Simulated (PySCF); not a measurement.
C₄H₇BFN, SMILES CCC1=NCB1F.

The structure is a stationary point at r2SCAN-D4/def2-SVP. This is a generated structure with no PubChem entry under its InChIKey; it may be hypothetical. Other conformers were not sampled.

The numbers are results of TDA-PBE0/def2-SVPD in PySCF 2.14.0, not measurements.

Vertical excitations. Gas-phase values at a fixed geometry.

**Question.** List the lowest excited states. (An estimate is asked for; the answer gives what the named calculation found.)

**Answer.** 
```
state  energy (eV)  λ (nm)      f                                                                main pairs
-----  -----------  ------  -----  ------------------------------------------------------------------------
S1            4.39     282  0.010                                                            HOMO→LUMO 92 %
S2            5.83     213  0.000                                        HOMO−2→LUMO 75 %, HOMO−1→LUMO 21 %
S3            6.42     193  0.073                      HOMO−1→LUMO 38 %, HOMO→LUMO+1 34 %, HOMO−2→LUMO 18 %
S4            6.74     184  0.089                      HOMO→LUMO+1 40 %, HOMO→LUMO+2 23 %, HOMO−1→LUMO 19 %
S5            7.07     175  0.050                                        HOMO→LUMO+2 71 %, HOMO→LUMO+1 14 %
S6            7.35     169  0.007                                                          HOMO−3→LUMO 87 %
S7            7.53     165  0.009                                                        HOMO−2→LUMO+1 89 %
S8            7.66     162  0.019                                                          HOMO→LUMO+3 91 %
S9            8.00     155  0.004                                                          HOMO−4→LUMO 73 %
S10           8.07     154  0.135  HOMO→LUMO+4 35 %, HOMO−1→LUMO+1 30 %, HOMO−5→LUMO 8 %, HOMO−1→LUMO+2 7 %
T1            3.24     383      0                                                            HOMO→LUMO 98 %
T2            4.38     283      0                                                          HOMO−1→LUMO 84 %
T3            5.30     234      0                                                          HOMO−2→LUMO 81 %
T4            5.63     220      0                                                          HOMO→LUMO+1 81 %
```
Triplets are in the Tamm–Dancoff approximation.
